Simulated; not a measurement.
All-electron atom: Cf LII in [Kr] 4d10 4f1 (the NIST ground configuration).

Calculated with a radial shooting solver on a logarithmic mesh with Libxc functionals: scalar-relativistic Kohn-Sham, LDA (Slater exchange, Perdew-Wang correlation), spin-polarised, spherical densities, finite nucleus; open shells are filled with parallel spins first (spin-orbit coupling, left out, can overturn this in heavy ions); Fermi nuclear charge, rms radius 5.84 fm (estimated from 0.836 A^(1/3) + 0.57 fm).

Energy parts (eV):
total: -846447.70
kinetic: 1032514.54
electron-nucleus: -2048542.44
Hartree: 180706.29
exchange-correlation: -11126.10

Orbitals (lengths in bohr, moments of r in powers of bohr; r(90%) holds 90 % of the orbital's charge):
\begin{tabular}{lrrrr}
orbital & occ. & eigenvalue (eV) & <1/r> & r(90%) \\ \hline
1s up & 1 & -137881.9 & 137.9 & 0.0231 \\
1s down & 1 & -137881.9 & 137.9 & 0.0231 \\
2s up & 1 & -28442.39 & 32.56 & 0.0815 \\
2s down & 1 & -28442.27 & 32.56 & 0.0815 \\
2p up & 3 & -23555.48 & 26.20 & 0.0809 \\
2p down & 3 & -23555.36 & 26.20 & 0.0809 \\
3s up & 1 & -9141.553 & 12.01 & 0.196 \\
3s down & 1 & -9139.496 & 12.01 & 0.196 \\
3p up & 3 & -7797.441 & 10.25 & 0.208 \\
3p down & 3 & -7795.237 & 10.25 & 0.207 \\
3d up & 5 & -6755.384 & 9.426 & 0.195 \\
3d down & 5 & -6753.630 & 9.428 & 0.195 \\
4s up & 1 & -3989.813 & 5.604 & 0.389 \\
4s down & 1 & -3987.081 & 5.602 & 0.389 \\
4p up & 3 & -3514.021 & 4.934 & 0.417 \\
4p down & 3 & -3511.528 & 4.932 & 0.417 \\
4d up & 5 & -3104.352 & 4.552 & 0.426 \\
4d down & 5 & -3101.861 & 4.550 & 0.426 \\
4f up & 1 & -2737.548 & 4.278 & 0.399 \\
4f down & 0 & -2734.519 & 4.276 & 0.400 \\
\end{tabular}

The highest occupied level is 4f up at -2737.5 eV. The electron density at the nucleus is 1.143e+07 e/bohr^3 (large components only). The density falls to 0.001 e/bohr^3 at r = 0.84 bohr. For comparison, the ionisation energy in NIST's Atomic Spectra Database is 2750 eV (theoretical). In exact Kohn-Sham theory the highest level is minus the ionisation energy, but local and semilocal functionals leave it too shallow, through self-interaction and a potential that decays too fast; potentials with the right tail come closer. Summed over all electrons, <r^2> = 2.190 bohr^2, which gives a Langevin (diamagnetic) susceptibility term of -1.73 x 10^-6 cm^3/mol. Spin moment in Bohr magnetons: 1.

The run behind this took 0.19 s (wall time) on one thread (processor not recorded).
